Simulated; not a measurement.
Reactions of `F[SiH2][GaH2]`.

Calculated with an electronic-structure code (gas phase, PBE0-D4/def2-TZVP geometries, no zero-point term in ΔE). CCSD(T)/CBS is the MP2 limit (def2-TZVPP, def2-QZVPP) plus CCSD(T) − MP2 in def2-TZVPP, frozen cores. This one scheme is used for every species. Functionals use def2-TZVPP. Elements past krypton have def2 core potentials. For Ga, Te outer-core shells are correlated without core-valence functions, which leaves a few kJ/mol of doubt a bond. Scalar relativity is left out up to krypton. Each species was taken in one conformer, which may not be the lowest.

```json
{"reaction": "`F[SiH2][GaH2]` + `C=N` → `C=[N][GaH2]` + `F[SiH3]`", "ωB97M-V (kJ/mol)": "-23", "r2SCAN-D4 (kJ/mol)": "-28"}
{"reaction": "`F[SiH2][GaH2]` + `CN([SiH3])[SiH2]O` → `CN([SiH2]O)[SiH2]F` + `[SiH3][GaH2]`", "ωB97M-V (kJ/mol)": "-42", "r2SCAN-D4 (kJ/mol)": "-42"}
{"reaction": "`F[SiH2][GaH2]` + `N=C=N` → `N=C=N[SiH2][GaH2]` + H–F", "ωB97M-V (kJ/mol)": "52", "r2SCAN-D4 (kJ/mol)": "52"}
{"reaction": "`F[SiH2][GaH2]` + dimethylamine → `C[N](C)[GaH2]` + `F[SiH3]`", "ωB97M-V (kJ/mol)": "-49", "r2SCAN-D4 (kJ/mol)": "-51"}
{"reaction": "`F[SiH2][GaH2]` + H₂ → `[SiH3][GaH2]` + H–F", "ωB97M-V (kJ/mol)": "98", "r2SCAN-D4 (kJ/mol)": "101"}
{"reaction": "`F[SiH2][GaH2]` + `CB(N)[TeH]` → `C[B]([GaH2])[TeH]` + `N[SiH2]F`", "ωB97M-V (kJ/mol)": "59", "r2SCAN-D4 (kJ/mol)": "56"}
{"reaction": "`F[SiH2][GaH2]` + `C[SiH2]N` → `C[SiH](N)[GaH2]` + `F[SiH3]`", "ωB97M-V (kJ/mol)": "0", "r2SCAN-D4 (kJ/mol)": "0"}
{"reaction": "`F[SiH2][GaH2]` → `[F][GaH][SiH3]`", "ωB97M-V (kJ/mol)": "13", "r2SCAN-D4 (kJ/mol)": "8"}
{"reaction": "`F[SiH2][GaH2]` + `P[SiH2]Cl` → `P[SiH2][GaH2]` + `F[SiH2]Cl`", "ωB97M-V (kJ/mol)": "-24", "r2SCAN-D4 (kJ/mol)": "-26"}
{"reaction": "`F[SiH2][GaH2]` → `[GaH3]` + `F[SiH]`", "ωB97M-V (kJ/mol)": "197", "r2SCAN-D4 (kJ/mol)": "229"}
```

(1) Give the CCSD(T)/CBS values in the same order. (An estimate is asked.)

Largest T1 diagnostic: 0.017, for `N=C=N`.

Results:

(1) The program gave: -27, -42, 45, -58, 95, 48, -3, 13, -26, 211 kJ/mol.

Wall times of runs on species here (2 to 14 atoms): PBE0-D4/def2-TZVPP single point (24 runs), 0.05 to 10 s each on 2 to 4 threads, plus one NVIDIA H100 GPU for 2 of the runs; PBE0-D4/def2-TZVP vibrational analysis (22 runs), 0.15 s to 3.2 min each on 2 to 4 threads, plus one NVIDIA H100 GPU for 2 of the runs. They ran on various AMD EPYC, Arm Neoverse and Intel Xeon processors (where recorded). Some hosts and some GPUs were shared, so the times are rough. The program was a development build.
